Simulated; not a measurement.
Ac12+, 77 electrons, occupied as [Xe] 4f14 5d9. All-electron calculation, Dirac Kohn-Sham, LB94 model potential, spin-unpolarised, spherical densities, finite nucleus; open shells fill j = l - 1/2 first; Fermi nuclear charge, rms radius 5.6697 fm. Program: a radial shooting solver on a logarithmic mesh with Libxc functionals.

Unscreened Slater integrals over Kohn-Sham orbitals (eV). Large and small components are both included.

| integral | value |
|---|---|
| F0(5d5/2,5d5/2) | 26.295 |
| F2(5d5/2,5d5/2) | 14.053 |
| F4(5d5/2,5d5/2) | 9.6086 |
| F0(5d5/2,5d3/2) | 26.636 |
| F2(5d5/2,5d3/2) | 14.206 |
| G2(5d5/2,5d3/2) | 14.170 |
| G4(5d5/2,5d3/2) | 9.6879 |
| F0(5d5/2,5p3/2) | 27.934 |
| F2(5d5/2,5p3/2) | 14.743 |
| G1(5d5/2,5p3/2) | 18.505 |
| G3(5d5/2,5p3/2) | 11.701 |
| F0(5d5/2,5p1/2) | 28.977 |
| G3(5d5/2,5p1/2) | 10.811 |
| F0(5d3/2,5d3/2) | 26.996 |
| F2(5d3/2,5d3/2) | 14.394 |
| F0(5d3/2,5p3/2) | 28.368 |
| F2(5d3/2,5p3/2) | 15.056 |
| G1(5d3/2,5p3/2) | 19.067 |
| G3(5d3/2,5p3/2) | 12.062 |
| F0(5d3/2,5p1/2) | 29.485 |
| G1(5d3/2,5p1/2) | 18.084 |
| F0(5p3/2,5p3/2) | 30.033 |
| F2(5p3/2,5p3/2) | 16.223 |
| F0(5p3/2,5p1/2) | 31.432 |
| G2(5p3/2,5p1/2) | 16.148 |
| F0(5p1/2,5p1/2) | 33.161 |

Cost: the run behind this needed 0.16 s of wall time on one thread (processor not recorded).
